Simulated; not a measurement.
Reactions of CH2O2Te, SMILES `O=C(O)[TeH]`.

Program: an electronic-structure code. Geometries: PBE0-D4/def2-TZVP. ΔE: electronic, gas phase. CCSD(T)/CBS is the MP2 limit (def2-TZVPP, def2-QZVPP) plus CCSD(T) − MP2 in def2-TZVPP, frozen cores. This one scheme is used for every species, atoms too. Open shells (•) are unrestricted, without spin–orbit coupling. Spin–orbit coupling would lower the free atoms: a little for C, O; strongly for Te. Elements past krypton have def2 core potentials. For Te outer-core shells are correlated without core-valence functions, so the limit isn't a true one: a few kJ/mol of doubt a bond, and 10 to 20 or more in all where bonds break to atoms. Each species was taken in one conformer, which may not be the lowest.

```json
{"reaction": "`O=C(O)[TeH]` + H₂ → `O=C[TeH]` + H₂O", "CCSD(T)/CBS(def2) (eV)": "-0.08"}
{"reaction": "`O=C(O)[TeH]` + `FC1C=N1` → `FC1N=C1[TeH]` + `O=CO`", "CCSD(T)/CBS(def2) (eV)": "-0.14"}
{"reaction": "`O=C(O)[TeH]` + H₂S → `O=C(S)[TeH]` + H₂O", "CCSD(T)/CBS(def2) (eV)": "?"}
{"reaction": "`O=C(O)[TeH]` + `C1=NC1` → `[TeH]C1=NC1` + `O=CO`", "CCSD(T)/CBS(def2) (eV)": "-0.13"}
{"reaction": "`O=C(O)[TeH]` → C• + 2 H• + 2 O• + Te•", "CCSD(T)/CBS(def2) (eV)": "22.89"}
{"reaction": "`O=C(O)[TeH]` + `N[SiH2]CF` → `N[SiH2]C(F)[TeH]` + `O=CO`", "CCSD(T)/CBS(def2) (eV)": "-0.04"}
{"reaction": "`O=C(O)[TeH]` + `CBO` → `CBOC(=O)O` + H₂Te", "CCSD(T)/CBS(def2) (eV)": "0.10"}
{"reaction": "`O=C(O)[TeH]` + `CC[SiH3]` → `CC[SiH2][TeH]` + `O=CO`", "CCSD(T)/CBS(def2) (eV)": "?"}
{"reaction": "`O=C(O)[TeH]` + CH₃SH → `CSC(=O)O` + H₂Te", "CCSD(T)/CBS(def2) (eV)": "-0.08"}
{"reaction": "`O=C(O)[TeH]` + `B1CS1` → `[TeH]B1CS1` + `O=CO`", "CCSD(T)/CBS(def2) (eV)": "?"}
```

Fill in the missing values. (An estimate is asked.)

The calculation gave: `O=C(O)[TeH]` + H₂S → `O=C(S)[TeH]` + H₂O: +0.19 eV; `O=C(O)[TeH]` + `CC[SiH3]` → `CC[SiH2][TeH]` + `O=CO`: -0.94 eV; `O=C(O)[TeH]` + `B1CS1` → `[TeH]B1CS1` + `O=CO`: -0.88 eV.

Largest T1 diagnostic: 0.016, for `B1CS1`.

Wall times of runs on species here (2 to 12 atoms): PBE0-D4/def2-TZVPP single point (22 runs), 0.05 to 7 s each on 2 to 4 threads; PBE0-D4/def2-TZVP relaxation (22 runs), 0.15 to 65 s each on 2 to 4 threads, plus one NVIDIA H100 GPU for one of the runs; MP2/def2-QZVPP single point (15 runs), 6 to 39 s each on 2 to 4 threads, plus one NVIDIA H100 GPU for one of the runs; PBE0-D4/def2-TZVP vibrational analysis (19 runs), 0.15 s to 3.2 min each on 2 to 4 threads. They ran on various AMD EPYC, Arm Neoverse and Intel Xeon processors (where recorded). Some hosts and some GPUs were shared with other jobs. The program was a development build.
